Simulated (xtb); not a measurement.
Intended: Au$_{2}$ (SMILES [Au][Au]), singlet, at a GFN2-xTB geometry (such geometries of metal compounds can be far from the true shape), atoms displaced at random by about 0.06 Å a coordinate, GFN2-xTB in xtb 6.7.1.

Here is a job for xtb.
```
$ xtb mol.xyz --gfn 2 --chrg 0 --uhf 0 --opt --alpb tfh --json

# file mol.xyz
2

Au    -0.05804959     0.03106513    -1.21302673
Au     0.04708609    -0.01030722     1.27904752
```

What the program printed (banner, timings and long lists left out):

```
   ID    Z sym.   atoms
    1   79 Au     1, 2

           -------------------------------------------------
          |                Calculation Setup                |
           -------------------------------------------------

########################################################################
[ERROR] Program stopped due to fatal error
-2- Could not setup defaults
-1- solv_model_loadInternalParam: solvent: 'tfh' is not parametrized
########################################################################
```

### Question
Why isn't this the intended calculation, and what should change?

### Answer
The solvent name is misspelt. The program stops before any SCF cycle: `-1- solv_model_loadInternalParam: solvent: 'tfh' is not parametrized`. Mend: a solvent from the ALPB list, or none as in the mended run.
```diff
-$ xtb mol.xyz --gfn 2 --chrg 0 --uhf 0 --opt --alpb tfh --json
+$ xtb mol.xyz --gfn 2 --chrg 0 --uhf 0 --opt --json
```
The mended run converges to -7.74608 Eh.
